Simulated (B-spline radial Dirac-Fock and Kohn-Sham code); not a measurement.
# Magnetic form factor of the 5f shell of U

System: the U atom in the configuration [Rn] 5f3 6d3 (an excited configuration).

Input of the calculation (task.json; shells as n, l, electrons):

```json
{"items": [{
  "Z": 92,
  "q": 0,
  "cfg": [[1, 0, 2], [2, 0, 2], [2, 1, 6], [3, 0, 2], [3, 1, 6], [3, 2, 10], [4, 0, 2], [4, 1, 6], [4, 2, 10], [4, 3, 14], [5, 0, 2], [5, 1, 6], [5, 2, 10], [5, 3, 3], [6, 0, 2], [6, 1, 6], [6, 2, 3]],
  "A": 238,
  "rrms": 5.8571,
  "do": ["scatter"],
  "s": [0.0, 0.05, 0.1, 0.15, 0.2, 0.25, 0.3, 0.35, 0.4, 0.45, 0.5, 0.6, 0.7, 0.8, 0.9, 1.0, 1.1, 1.2, 1.4, 1.6, 1.8, 2.0, 2.5, 3.0, 3.5, 4.0, 5.0, 6.0],
  "pz": [0, 0.1, 0.2, 0.3, 0.4, 0.5, 0.6, 0.8, 1.0, 1.2, 1.4, 1.6, 1.8, 2.0, 2.5, 3.0, 4.0, 5.0, 7.0, 10.0, 15.0, 20.0, 30.0, 40.0, 60.0, 100.0],
  "hv_scatter": [2000, 5000, 8047.8, 17479.3, 20000, 50000, 200000, 500000]
}]}
```

Launch: `python xray_run.py task.json out`

These are calculated numbers from an atomic code on a B-spline grid; the model is Dirac-Fock orbitals of the configuration average with a finite nucleus. ⟨j_K⟩ is the integral of the 5f radial density with the spherical Bessel function j_K(4πsr), s = sin θ/λ.

```
s (Å⁻¹)     ⟨j0⟩     ⟨j2⟩     ⟨j4⟩    ⟨j6⟩
      0   1.0000   0.0000   0.0000  0.0000
   0.05   0.9511   0.0192   0.0002  0.0000
    0.1   0.8236   0.0664   0.0029  0.0001
   0.15   0.6577   0.1205   0.0109  0.0009
    0.2   0.4893   0.1654   0.0242  0.0032
   0.25   0.3402   0.1937   0.0407  0.0073
    0.3   0.2195   0.2048   0.0579  0.0132
   0.35   0.1284   0.2015   0.0735  0.0202
    0.4   0.0639   0.1877   0.0861  0.0280
   0.45   0.0214   0.1673   0.0950  0.0357
    0.5  -0.0042   0.1436   0.1000  0.0429
    0.6  -0.0221   0.0958   0.0997  0.0544
    0.7  -0.0170   0.0558   0.0894  0.0609
    0.8  -0.0049   0.0273   0.0740  0.0623
    0.9   0.0066   0.0096   0.0572  0.0596
      1   0.0146   0.0001   0.0415  0.0540
    1.1   0.0189  -0.0035   0.0283  0.0468
    1.2   0.0200  -0.0037   0.0178  0.0390
    1.4   0.0167   0.0006   0.0048  0.0244
    1.6   0.0107   0.0054  -0.0004  0.0131
```

Radial moments of the shell: ⟨r²⟩ = 2.753, ⟨r⁴⟩ = 19.02, ⟨r⁶⟩ = 317.4 in powers of bohr.
